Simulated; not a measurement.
`C[SiH](F)BS` + H–F → `FBS` + `C[SiH2]F` at 700 K and 1 bar (cleavage of the B–Si bond).

Computed with an electronic-structure code on PBE0-D4/def2-TZVP structures; ΔE is electronic, products minus reactants. CBS: MP2 limit from def2 TZ/QZ plus the TZ coupled-cluster correction, frozen cores. This one scheme is used for every species. One conformer a species, not always the lowest.

| species | CCSD(T)/CBS energy (Eh) | H − E (kJ/mol) | S (J/(mol·K)) |
| --- | --- | --- | --- |
| `C[SiH](F)BS` | -853.19639 | 272.6 | 500.4 |
| H–F | -100.39570 | 45.2 | 198.5 |
| `FBS` | -523.64132 | 106.5 | 326.5 |
| `C[SiH2]F` | -430.00374 | 203.1 | 369.0 |

H − E and S are ideal-gas, rigid-rotor, harmonic terms from PBE0-D4/def2-TZVP, for one conformer and one mirror image of each species. 1 Eh = 2625.50 kJ/mol, R = 8.31446 J/(mol·K).

Q: By hand: ΔE, ΔH, ΔS and ΔG.

A: ΔE = (-523.64132) + (-430.00374) − (-853.19639) − (-100.39570) = -0.05297 Eh = -139.1 kJ/mol. Δ(H − E) = 106.5 + 203.1 − 272.6 − 45.2 = -8.2, so ΔH = -147.3 kJ/mol. ΔS = 326.5 + 369.0 − 500.4 − 198.5 = -3.4 J/(mol·K). ΔG = -147.3 − 700 × (-3.4)/1000 = -144.9 kJ/mol.

Q: By hand: the equilibrium constant, and the temperature at which ΔG would vanish if ΔH and ΔS stayed fixed.

A: log₁₀ K = −ΔG/(RT ln 10) = 10.8. ΔG = 0 at ΔH/ΔS = 43324 K, far beyond where these terms or the molecules hold.

The number of gas molecules stays the same, so ΔS is small and ΔH decides. A doubt of 5 kJ/mol in ΔE shifts log₁₀ K by 0.4 here. Other conformers and mirror images would add mixing entropy, several J/(mol·K) or more a flexible species. Modes under 60 cm⁻¹, often nearly free rotors, make the harmonic entropy too high. These are equilibria of isolated gas molecules and say nothing of rates. Largest T1 diagnostic: 0.014 (customary marks: 0.02 for closed shells, 0.045 for open ones).

Wall-clock times of runs on species here (2 to 11 atoms): PBE0-D4/def2-TZVP relaxation (4 runs), 0.76 to 21 s each; PBE0-D4/def2-TZVP vibrational analysis (4 runs), 1.2 s to 2.2 min each. They ran on 2 to 4 threads of AMD EPYC 7R13 or Intel Xeon 6975P-C (where recorded). Some hosts were shared, and the program was a development build.
